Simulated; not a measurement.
The gradient vanishes at this geometry of [CH3Se]− (point group C3v).

```xyz
5

C     -0.1670    -0.0019     0.0033
Se     1.8287     0.0206    -0.0360
H     -0.5633    -0.6230    -0.8144
H     -0.5679     1.0169    -0.1104
H     -0.5307    -0.4126     0.9575
```
Charge -1, spin multiplicity 1.

Question: Minimum or saddle, according to PBE/def2-TZVPD, restricted?

Answer: Minimum. Vibrational wavenumbers (cm⁻¹): 559, 830, 830, 1202, 1415, 1415 (the lowest ones).
